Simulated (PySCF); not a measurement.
Gas-phase reaction: 2 TaCl3NH + 2 NH2 + 2 Cl ⇌ 2 TaCl4NH2 + N2H2

Method: PySCF energies plus ideal-gas RRHO corrections (1 bar). † marks an energy on the PBE0/def2-TZVP geometry and frequencies; other levels use their own. MP2 freezes the core. Open shells (unrestricted): NH2 (multiplicity 2), Cl (multiplicity 2, electronic degeneracy 6); the rest are closed-shell singlets. Spin-orbit splitting is ignored; it lowers the true energy and changes the entropy of Cl. B3LYP is the form with VWN-RPA correlation. Ta: scalar-relativistic def2 core potential, no spin-orbit coupling. TaCl3NH, TaCl4NH2: computed as isolated molecules; such fragments, hydroxides, amides, oligomers or adducts are transient or little studied in the gas. MP2 isn't extrapolated to the basis-set limit; its ΔH°(298 K) is -763.7 kJ in def2-SVP and -819.4 kJ in def2-TZVPP. The harmonic model lacks anharmonicity and excited electronic states, which grow with temperature; levels with a mode under 35 cm⁻¹ are left out. Soft modes under 120 cm⁻¹ make the harmonic entropy rough for TaCl3NH, TaCl4NH2.

```tsv
level	ΔE electronic, kJ	ΔH°(298 K), kJ	ΔS°(298 K), J/K	ΔG°(600 K), kJ
B3LYP/def2-TZVP†	-808	-774	-420	-521
BLYP/def2-TZVP†	-808	-774	-420	-521
HF/def2-TZVP†	-534	-499	-420	-246
MP2/def2-TZVPP†	-854	-819	-420	-566
PBE0/def2-SVP†	-885	-851	-420	-598
PBE0/def2-TZVP	-858	-824	-420	-571
r2SCAN/def2-TZVP†	-869	-835	-420	-582
LDA/def2-TZVP†	-1119	-1085	-420	-832
ωB97M-V/def2-TZVP†	-895	-861	-420	-608
ωB97X-V/def2-TZVP†	-879	-845	-420	-592
```
ΔH° is lowest at LDA/def2-TZVP† and highest at HF/def2-TZVP†. No reference value is set beside these.
